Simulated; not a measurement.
A set of 12 reactions (ligand exchange), with CCSD(T)/CBS values in kJ/mol:

```tsv
reaction	ΔE
`F[Si@@H](Cl)[Si@@H](F)Cl` + CH₃SH → `CS[SiH](F)Cl` + `F[SiH2]Cl`	-86.9
`CC(O)N[SiH3]` + `C=C(O)Cl` → `C=C(Cl)O[SiH3]` + `CC(N)O`	-43.3
`F[Si]1([SiH3])[O][GeH2]1` + `NBS` → `[SiH3]NBS` + `F[SiH]1[O][GeH2]1`	-39.5
`C=[N][GeH3]` + `CO[SiH](O)F` → `CO[SiH](F)[O][GeH3]` + `C=N`	-42.3
`CB[S][GeH3]` + H–F → `[F][GeH3]` + `CBS`	-5.9
`BOC[SiH2]Br` + `[BH2][AlH][OH]` → `B[O][AlH][BH2]` + `OC[SiH2]Br`	7.0
`C#C[SiH2][GeH3]` + `C=N` → `C=N[SiH2][GeH3]` + `C#C`	5.1
`CC(C)(C)C[SiH3]` + `CCS` → `CCS[SiH3]` + `CC(C)(C)C`	-67.9
`C=CC[SiH2]F` + `N[SiH2][SiH3]` → `F[SiH2]N[SiH2][SiH3]` + `C=CC`	-79.7
`F[Si@@H](Cl)[Si@@H](F)Cl` + `O[SiH3]` → `F[SiH](Cl)O[SiH3]` + `F[SiH2]Cl`	-158.0
`F[SiH2]C[SiH2]Cl` + `O[SiH2]F` → `F[SiH2]O[SiH2]Cl` + `C[SiH2]F`	-109.9
`[NH2][GeH2][Si](N)(F)F` + HCl → `N[Si](F)(F)Cl` + `[NH2][GeH3]`	-98.4
```

Gas-phase electronic energies from the program, PBE0-D4/def2-TZVP geometries. CCSD(T)/CBS is the MP2 limit (def2-TZVPP, def2-QZVPP) plus CCSD(T) − MP2 in def2-TZVPP, frozen cores. This one scheme is used for every species. DFT in def2-TZVPP. B3LYP here is the variant with VWN-RPA as its local correlation; programs differ in this. For Br, Ge outer-core shells are correlated without core-valence functions, which leaves a few kJ/mol of doubt a bond. Scalar relativity is left out up to krypton. One conformer a species, not always the lowest.

Question: Give the mean, mean absolute and largest difference (level minus CCSD(T)/CBS, kJ/mol) for: PBE-D4, r2SCAN-D4, ωB97M-V, B2PLYP, PBE, r2SCAN, B3LYP, HF/def2-TZVPP, SCS-MP2/def2-TZVPP, HF/def2-QZVPP, MP2/def2-QZVPP, SCS-MP2/def2-QZVPP, HF/CBS(def2), MP2/CBS(def2). (Estimate.)

Answer: The calculation gave: 
```json
{"level": "PBE-D4", "mean": "9.5", "mean absolute": "10.1", "largest": "31.7"}
{"level": "r2SCAN-D4", "mean": "0.4", "mean absolute": "3.8", "largest": "-9.9"}
{"level": "ωB97M-V", "mean": "-1.3", "mean absolute": "2.6", "largest": "-10.7"}
{"level": "B2PLYP", "mean": "-2.9", "mean absolute": "3.2", "largest": "-15.0"}
{"level": "PBE", "mean": "8.4", "mean absolute": "11.0", "largest": "30.4"}
{"level": "r2SCAN", "mean": "0.1", "mean absolute": "4.2", "largest": "-11.5"}
{"level": "B3LYP", "mean": "-1.7", "mean absolute": "4.9", "largest": "-21.0"}
{"level": "HF/def2-TZVPP", "mean": "-13.7", "mean absolute": "13.7", "largest": "-29.4"}
{"level": "SCS-MP2/def2-TZVPP", "mean": "-4.5", "mean absolute": "4.6", "largest": "-11.5"}
{"level": "HF/def2-QZVPP", "mean": "-14.8", "mean absolute": "14.8", "largest": "-32.1"}
{"level": "MP2/def2-QZVPP", "mean": "-2.5", "mean absolute": "3.5", "largest": "-9.7"}
{"level": "SCS-MP2/def2-QZVPP", "mean": "-4.7", "mean absolute": "4.7", "largest": "-11.0"}
{"level": "HF/CBS(def2)", "mean": "-15.0", "mean absolute": "15.0", "largest": "-32.5"}
{"level": "MP2/CBS(def2)", "mean": "-2.0", "mean absolute": "3.8", "largest": "-10.2"}
```

The largest T1 diagnostic in the set is 0.015, for `F[Si]1([SiH3])[O][GeH2]1` (customary mark 0.02).

CCSD(T)/CBS is a level of theory with its own doubt, and the functionals carry their triple-zeta basis error, so these figures describe this set and don't rank the functionals.

Wall-clock times of runs on species here (2 to 20 atoms): PBE-D4/def2-TZVPP single point (45 runs), 0.2 to 15 s each on 2 to 4 threads, plus one NVIDIA H100 GPU for 4 of the runs; r2SCAN-D4/def2-TZVPP single point (45 runs), 0.5 to 18 s each on 2 to 4 threads, plus one NVIDIA H100 GPU for 4 of the runs; wB97M-V/def2-TZVPP single point (45 runs), 0.55 to 74 s each on 2 to 4 threads, plus one NVIDIA H100 GPU for 4 of the runs; CCSD(T)/def2-QZVPP single point (9 runs), 0.75 to 40 s each on 2 to 4 threads, plus one NVIDIA H100 GPU for 4 of the runs; PBE0-D4/def2-TZVP relaxation (45 runs), 0.65 s to 2.4 min each on 2 to 4 threads, plus one NVIDIA H100 GPU for 5 of the runs; PBE0-D4/def2-TZVP vibrational analysis (33 runs), 1.2 s to 6.6 min each on 2 to 4 threads, plus one NVIDIA H100 GPU for 2 of the runs. They ran on various AMD EPYC, Arm Neoverse and Intel Xeon processors (where recorded). Some hosts and some GPUs were shared, so the times are rough. The program was a development build.
